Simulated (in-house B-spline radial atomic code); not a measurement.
RPA and G0W0 on SCAN: the radon ion Rn⁷⁺

Configuration [Xe] 4f14 5d10 6s1, highest spin, mean-field start SCAN. Computed with an all-electron radial atomic-structure program (B-spline basis): all electrons, scalar-relativistic (spin-free one-electron X2C), finite nucleus, each spin shell either full or empty, empty states to l = 9 with an (l + 1/2)⁻⁴ tail; G0W0 by contour deformation at full frequency.

Without the two-electron picture change, the correlation of inner shells comes somewhat too large for so heavy an element.

Command:
```bash
python run_gw.py task.json out
```
Settings (radii: box in bohr, nucleus in fm):
```
Z                        86
electrons                79
configuration            [Xe] 4f14 5d10 6s1
hamiltonian              x2c
method                   scan,scan
lmax                     9
rms_radius               5.6915
spin_polarised           True
box_radius               8.41
intervals                65
ion_configuration        [Xe] 4f14 5d10
```

Run time, properties included: 17 s on 1 thread of Arm Neoverse N1, with other jobs on the host.

Energies (hartree):

| term | value |
| --- | --- |
| mean-field total | -23552.50260 |
| Hartree-Fock functional on these orbitals | -23545.22984 |
| direct second order | -8.0582 |
| second-order exchange | 1.9961 |
| SOSEX correction | 1.8964 |

Task: What is the RPA correlation energy, and what remains with SOSEX?

Result: RPA gives -7.1924 hartree (-2.48 eV per electron); RPA + SOSEX gives -5.2961, and the second-order doubles -6.0621 hartree (no singles). RPA lacks exchange-type terms and so overcorrelates at short range.

Quasi-particle levels (eV):

```json
{"level": "6s up", "occupied": "yes", "mean field": "-98.92", "Σx - vxc": "-3.70", "Σc": "?", "QP weight": "?", "G0W0": "?"}
{"level": "5d down", "occupied": "yes", "mean field": "-131.27", "Σx - vxc": "-9.62", "Σc": "-0.26", "QP weight": "0.965", "G0W0": "-141.15"}
{"level": "5d up", "occupied": "yes", "mean field": "-131.61", "Σx - vxc": "-9.82", "Σc": "-0.17", "QP weight": "0.943", "G0W0": "-141.61"}
{"level": "6s down", "occupied": "no", "mean field": "-96.22", "Σx - vxc": "8.51", "Σc": "-3.27", "QP weight": "0.970", "G0W0": "-90.98"}
```

G0W0 = mean field + (Σx - vxc) + Σc, with Σc (partial-wave tail included) taken at the quasi-particle energy. Only the outer levels were computed. Levels of low weight are left out.

Task: Where does G0W0 put 6s up?

Result: At -105.12 eV, with Σc = -2.50 eV and a quasi-particle weight of 0.976. The tabulated removal energy is 102 ± 2.1 eV (NIST, tabulated theory); the calculation leaves out spin-orbit coupling, Breit and QED terms, and what these don't explain is the method's own error.

Task: What does it cost to remove one electron (to [Xe] 4f14 5d10) by differences of total energies, each species on its own start (correlation terms add to the Hartree-Fock functional)?

Result: SCAN 104.70 eV, Hartree-Fock functional 102.26 eV, + RPA 104.93 eV, + RPA + SOSEX 104.19 eV, + second order 105.44 eV. Tabulated: 102 ± 2.1 eV (NIST, tabulated theory); the calculation leaves out spin-orbit coupling, Breit and QED terms, and what these don't explain is the method's own error.
